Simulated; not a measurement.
`F/C=C/C(F)(F)F` and `C[SiH2]OC(F)(F)F` differ in one atom or group.

PBE0-D4/def2-TZVP geometries, multiplicity 1. Each molecule was computed in one conformer, which needn't be the lowest.

```
                                           property  `F/C=C/C(F)(F)F`
              HOMO–LUMO gap (B3LYP/def2-TZVPP) / eV              7.41
                  LUMO energy (PBE/def2-TZVPP) / eV             -1.69
            HOMO–LUMO gap (ωB97M-V/def2-TZVPP) / eV             12.42
                HOMO–LUMO gap (PBE/def2-TZVPP) / eV              5.55
   size of the dipole moment (B3LYP/def2-TZVPP) / D              1.19
vertical ionisation energy (CCSD(T)/CBS(def2)) / eV             11.42
```

Problem. Give the same properties after the change, and the shifts. (Estimate.)

Solution. Computed: 
| property | `C[SiH2]OC(F)(F)F` | shift |
| --- | --- | --- |
| HOMO–LUMO gap (B3LYP/def2-TZVPP) / eV | 9.25 | 1.84 |
| LUMO energy (PBE/def2-TZVPP) / eV | -0.49 | 1.20 |
| HOMO–LUMO gap (ωB97M-V/def2-TZVPP) / eV | 13.62 | 1.20 |
| HOMO–LUMO gap (PBE/def2-TZVPP) / eV | 7.34 | 1.79 |
| size of the dipole moment (B3LYP/def2-TZVPP) / D | 2.67 | 1.48 |
| vertical ionisation energy (CCSD(T)/CBS(def2)) / eV | 11.93 | 0.51 |

With PBE0 the HOMO falls by 0.72 eV and the LUMO rises by 1.06 eV, so the gap widens by about 1.78 eV. PBE moves the HOMO by -0.59 eV and ωB97M-V by -0.72 eV. Dipoles are sizes alone; their direction can turn.

B3LYP here is the variant with VWN-RPA as its local correlation; programs differ in this.

Positive LUMOs are unbound, so they and the gaps depend on the basis.

Wall-clock times of runs on species here (9 to 12 atoms): PBE0-D4/def2-TZVPP single point (2 runs), 5.5 to 9.5 s each on 2 threads, plus one NVIDIA H100 GPU for one of the runs; PBE0-D4/def2-TZVP vibrational analysis, 76 s on one NVIDIA H100 GPU, with 2 threads. The processor wasn't recorded. Some GPUs were shared with other jobs. The program was a development build.
